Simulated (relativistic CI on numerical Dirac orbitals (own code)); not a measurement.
**Slater and spin-orbit integrals, Es XIX**

These numbers are calculated, not measured: Dirac-Coulomb-Breit CI, orbitals from a KLI potential per configuration, model QED (radiative potential, 1s self-energy scaled to tabulated hydrogen-like ionisation energies), unscaled Slater integrals (own radial code, finite nucleus).

Slater integrals F^k, G^k are unscaled and averaged over j, outside the closed core [Xe] 4f14; ζ comes from projecting the Hamiltonian with its Breit term on Σ l·s of the shell.

- 5d10 5f 6s2: ζ(5f) = 6436.7 cm⁻¹; <r>(5f) = 0.8275, <r^2>(5f) = 0.7787 (bohr units).
- 5d10 6s2 6p: ζ(6p) = 164640 cm⁻¹; <r>(6p) = 1.18, <r^2>(6p) = 1.546 (bohr units).
- 5d10 5f3: F^2(5f,5f) = 123700, F^4(5f,5f) = 83778, F^6(5f,5f) = 62777, ζ(5f) = 6198.7 cm⁻¹; <r>(5f) = 0.8338, <r^2>(5f) = 0.79 (bohr units).

Averages of the first 10 configurations, taken without configuration mixing, which lowers the lowest level and can move excited configurations by several eV; other configurations of the list can lie among them:

| Configuration | Parity | States | Average energy above the lowest level (eV) |
| --- | --- | --- | --- |
| 5d10 5f 6s2 | odd | 14 | 2.5 |
| 5d10 6s2 6p | odd | 6 | 27.5 |
| 5d10 5f3 | odd | 364 | 53.1 |
| 5d10 5f2 6s | even | 182 | 26.8 |
| 5d10 5f 6s 6p | even | 168 | 51.7 |
| 5d10 6s 6p2 | even | 30 | 78.8 |
| 5d10 5f2 6p | odd | 546 | 78.0 |
| 5d10 5f 6s 6d | odd | 280 | 112.8 |
| 5d10 6s2 5g | even | 18 | 132.7 |
| 5d10 6s2 6d | even | 10 | 90.4 |

Time and hardware: the calculation behind this took 5.5 s on one thread of Intel Xeon Platinum 8259CL (Skylake/Cascade Lake). The host was shared, so the time is rough.
